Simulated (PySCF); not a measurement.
**Unknowns**

- structure optimised with GFN2-xTB
- J couplings at B3LYP/pcJ-1
- NMR shieldings at PBE0/pcSseg-1/GIAO
- code: PySCF 2.14
- no relativistic terms, a single conformation, fast rotation and ring inversion assumed for equivalent nuclei, gas phase

δ = σ(ref) − σ, references computed at the same level: 1H (σ = 31.72 ppm) and 13C (σ = 186.93 ppm) against TMS. Multiplet labels drop J under 1 Hz and among equivalent protons, and merge close values. Unscaled 3J(H,H) run several per cent high. Splittings of carbon signals by F and P are missing where no couplings were computed. Where no couplings were computed, multiplicities follow the n + 1 count of equivalent neighbours, and m marks all less simple cases (inequivalent or close neighbours, rings, F or P nearby). One-bond C–F couplings are unscaled and too large by tens of Hz. Shifts are as computed. Against solution values, carbons near 30 ppm lie about +3 ppm off and those near 130 ppm about +5 ppm. Of 1211 compounds with measured shifts, 218 miss one by over three times the rms of a fit or turn the order of signals round; such compounds aren't used in these exercises.

Q: C2H5FO. 1H NMR (400 MHz, computed): δ 5.53 (d, J = 61.2 Hz, 2H), 3.70 (d, J = 2.2 Hz, 3H). 13C{1H} NMR (computed): δ 108.7 (d, J = 272.0 Hz), 58.5. What is it?

A: SMILES COCF. The formula gives 0 degrees of unsaturation. 2 carbon signals for 2 carbons: no two carbons are equivalent. Carbon types of the structure: 1 × CH2, 1 × CH3, which accounts for all hydrogens. δC 108.7: sp3 CH2 bonded to F and O; 2 electronegative neighbours deshield it. δC 58.5: methyl carbon bonded to O; the inductive effect lowers its shielding. δH 5.53: hydrogen on an sp3 CH2 bonded to F and O; its carbon carries F and O, hence the downfield position. δH 3.70: hydrogen on a methyl carbon bonded to O; its carbon carries O, an electronegative neighbour.

Q: C4H7F3Si2. 1H NMR (500 MHz, computed): δ 6.98 (m, 1H), 6.84 (m, 1H), 5.27 (m, 1H), 5.07 (m, 1H), 5.03 (m, 1H), 0.78 (m, 1H), 0.69 (m, 1H). 13C{1H} NMR (computed): δ 159.5, 159.1, 140.0, -6.7. Identify the compound.

A: `InChI=1S/C4H7F3Si2/c1-3-8-2-9(3)4(5,6)7/h9H,1-2,8H2/t9-/m1/s1`. Rings plus π bonds: 2 (1 ring in the answer). 4 carbon signals for 4 carbons: no two carbons are equivalent. Carbon types of the structure: 2 × C, 2 × CH2, leaving 3 H on heteroatoms. δC 159.5: terminal =CH2 carbon; the olefinic region. δC 159.1: fully substituted alkene carbon; an sp2 carbon of a C=C bond. δC 140.0: CF3 carbon; 3 electronegative neighbours deshield it. δH 6.98, 6.84: hydrogen on a terminal =CH2 carbon; olefinic region.

The shifts were computed for this structure.

Q: C7H9N. 1H NMR (400 MHz, computed): δ 7.74 (d, 1H), 7.25 (d, 1H), 7.19 (d, 1H), 6.70 (m, 1H), 6.32 (t, 1H), 4.65 (s, 2H), 3.05 (m, 2H). 13C{1H} NMR (computed): δ 154.2, 154.2, 142.7, 141.9, 134.7, 68.2, 45.0. What is it?

A: SMILES C=NCC1=CCC=C1. The formula gives 4 degrees of unsaturation (1 ring in the answer). 7 carbon signals for 7 carbons: no two carbons are equivalent. Carbon types of the structure: 1 × C, 3 × CH, 3 × CH2, which accounts for all hydrogens. δC 154.2: C=N carbon. δC 154.2: fully substituted alkene carbon; the olefinic region. δC 142.7, 141.9, 134.7: alkene CH; the olefinic region. δC 68.2: allylic sp3 CH2 bonded to N; deshielded by the electronegative neighbour.

The data come from this structure; uniqueness wasn't tested.

Wall-clock times: B3LYP/pcJ-1 indirect spin-spin coupling (9 atoms), 16 s; PBE0/pcSseg-1 NMR shielding (3 runs, 9 to 17 atoms), 7.1 s to 2.1 min each. They ran on one thread of Intel Xeon at 2.5 GHz (where recorded). Each time covers all that its run computed. Some hosts were shared, so the times are rough.
